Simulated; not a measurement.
The gradient vanishes at this geometry of [HfH5]−.

```xyz
6

Hf     0.0000     0.0000     0.0000
H      1.9362     0.0000     0.0000
H      0.5983     1.8414     0.0000
H     -1.5664     1.1381     0.0000
H     -1.5664    -1.1381     0.0000
H      0.5983    -1.8414     0.0000
```
Charge -1, spin multiplicity 1.

Task: Is this stationary point a minimum or a saddle point for PBE/def2-TZVPD with def2 ECPs, restricted as run? Give the evidence from the Hessian.

Result: Saddle of order 3, 791i, 791i, 371i cm⁻¹. Harmonic wavenumbers (cm⁻¹): 791i, 791i, 371i, 619, 619, 870, 870, 1360, 1360, 1385, 1385, 1547. The lowest imaginary mode moves mainly H2, H3, H6. Stepping along it and relaxing lowers the energy by 50.4 kcal/mol: the bonds are kept, in a shape that is five-coordinate with largest angles of 135° and 135° (that point against this one: sorted bond angles differing by up to 40°), and the point group is then C4v (minimum). Spin–orbit coupling is left out, which matters for heavy atoms.
